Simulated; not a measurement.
CH3Cl2Ga⁻, that is GaCl2Me with one electron more. Total charge -1; doublet. Geometry r2SCAN-D4/def2-SVP, that of the neutral singlet; atoms count from 1.

```
atom   x (Å)   y (Å)   z (Å)
 Ga1   0.217   0.703  -0.574
 Cl2  -1.194   1.572  -1.939
 Cl3   2.154   1.629  -0.622
  C4  -0.225  -0.771   0.607
  H5  -0.691  -0.365   1.518
  H6   0.682  -1.323   0.889
  H7  -0.943  -1.445   0.119
```

The highest occupied level of the charge -1 doublet lies above zero (up to 1.45 eV). By energy differences it is unbound by 0.17 eV (vertical, against the charge 0 singlet, at PBE0-D4/def2-TZVPD) and held by the finite basis.

(1) Estimate the Mulliken populations from the PBE0/def2-TZVPD orbitals of the program.

(2) Where does the spin sit?

(3) And the Mayer bond orders between heavy atoms (over 0.3)?

Results:

(1) 
```json
{"atom": "Ga1", "charge (e)": "-0.66", "spin (α − β)": "1.33"}
{"atom": "Cl2", "charge (e)": "-0.09", "spin (α − β)": "-0.28"}
{"atom": "Cl3", "charge (e)": "-0.09", "spin (α − β)": "-0.27"}
{"atom": "C4", "charge (e)": "-0.93", "spin (α − β)": "0.39"}
{"atom": "H5", "charge (e)": "0.27", "spin (α − β)": "-0.08"}
{"atom": "H6", "charge (e)": "0.24", "spin (α − β)": "-0.03"}
{"atom": "H7", "charge (e)": "0.25", "spin (α − β)": "-0.05"}
```
Mulliken values depend strongly on the basis. With diffuse functions, as here, like atoms can get unlike values, and bond orders can come out too low or too high.

(2) Summed by element: Ga 1.33, Cl -0.55, C 0.39, H -0.17, of 1 unpaired in all. Largest on single atoms: Ga1 1.33, C4 0.39, Cl2 -0.28.

(3) Ga1–C4 1.86 (1.94 Å).
